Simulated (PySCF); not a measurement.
# What builds the third ionisation energy along the noble gases

Calculated with PySCF 2.14 from differences of total energies of unrestricted determinants, without spin-orbit coupling. Each column adds one step, in eV (sums use unrounded values): valence MP2, valence CCSD, valence triples, then the next inner shell at CCSD(T) (Ne 1s, Ar 2s 2p, Kr 3s 3p 3d, Xe 4s 4p 4d, Rn 5s 5p 5d). References (NIST) marked * lie between the lowest fine-structure levels; the others compare directly ((s) semi-empirical, (t) theoretical).

```json
{"element": "Ne [He] 2s2 2p4 → [He] 2s2 2p3 (def2-TZVPPD, non-relativistic)", "UHF": "61.862", "+ MP2": "1.155", "+ CCSD": "0.038", "+ (T)": "0.015", "+ inner shell": "0.012", "sum": "63.082", "reference": "63.423 *"}
{"element": "Ar [Ne] 3s2 3p4 → [Ne] 3s2 3p3 (def2-TZVPPD, non-relativistic)", "UHF": "39.381", "+ MP2": "0.796", "+ CCSD": "0.111", "+ (T)": "0.026", "+ inner shell": "0.022", "sum": "40.337", "reference": "40.735 ± 0.012 (s) *"}
{"element": "Kr [Ar] 3d10 4s2 4p4 → [Ar] 3d10 4s2 4p3 (def2-TZVPPD, non-relativistic)", "UHF": "34.294", "+ MP2": "0.695", "+ CCSD": "0.119", "+ (T)": "0.022", "+ inner shell": "0.036", "sum": "35.165", "reference": "35.838 ± 0.02 *"}
{"element": "Xe [Kr] 4d10 5s2 5p4 → [Kr] 4d10 5s2 5p3 (def2-TZVPPD with the def2 core potential (28 electrons), ECP)", "UHF": "29.382", "+ MP2": "0.612", "+ CCSD": "0.133", "+ (T)": "0.020", "+ inner shell": "0.113", "sum": "30.260", "reference": "31.05 ± 0.04 (s) *"}
{"element": "Rn [Xe] 4f14 5d10 6s2 6p4 → [Xe] 4f14 5d10 6s2 6p3 (def2-TZVPPD with the def2 core potential (60 electrons), ECP)", "UHF": "27.539", "+ MP2": "0.614", "+ CCSD": "0.131", "+ (T)": "0.020", "+ inner shell": "0.116", "sum": "28.420", "reference": "29.4 ± 1 (s) *"}
```

What remains against the references is mostly basis incompleteness and, for starred values, spin-orbit coupling.

These are valence bases, so the inner-shell step is incomplete.
